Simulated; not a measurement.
Values are calculated unless marked as measured or tabulated.
Q: The mean radii <r> (bohr) of the occupied orbitals of an atom or ion are listed with their occupations. Level of theory: Dirac Kohn-Sham, exchange-only B88, spin-unpolarised, spherical densities, finite nucleus; Fermi nuclear charge, rms radius of each element as measured or else 0.836 A^(1/3) + 0.57 fm (a radial shooting solver on a logarithmic mesh with Libxc functionals).

| orbital | occ. | <r> |
|---|---|---|
| 1s1/2 | 2 | 0.01433 |
| 2s1/2 | 2 | 0.05944 |
| 2p1/2 | 2 | 0.04831 |
| 2p3/2 | 4 | 0.05812 |
| 3s1/2 | 2 | 0.1545 |
| 3p1/2 | 2 | 0.1453 |
| 3p3/2 | 4 | 0.1630 |
| 3d3/2 | 4 | 0.1408 |
| 3d5/2 | 6 | 0.1460 |
| 4s1/2 | 2 | 0.3357 |
| 4p1/2 | 2 | 0.3342 |
| 4p3/2 | 4 | 0.3688 |
| 4d3/2 | 4 | 0.3657 |
| 4d5/2 | 6 | 0.3760 |
| 4f5/2 | 6 | 0.3640 |
| 4f7/2 | 8 | 0.3689 |
| 5s1/2 | 2 | 0.6635 |
| 5p1/2 | 2 | 0.6807 |

Name the element and its charge. Open shells, if any, fill j = l - 1/2 first.

A: Z = 89, actinium, charge +25: Ac25+ in [Kr] 4d10 4f14 5s2 5p2. The 1s radius gives Z: for a bare nucleus <r> = (2 gamma + 1)/(2Z) with gamma = sqrt(1 - (Z/c)^2), 0.01416 bohr for Z = 89, and screening makes it slightly larger (0.01433 here). The occupations add up to 64, and the charge is Z minus that.

Timing: the calculation behind this took 0.11 s of wall time on one thread (processor not recorded).
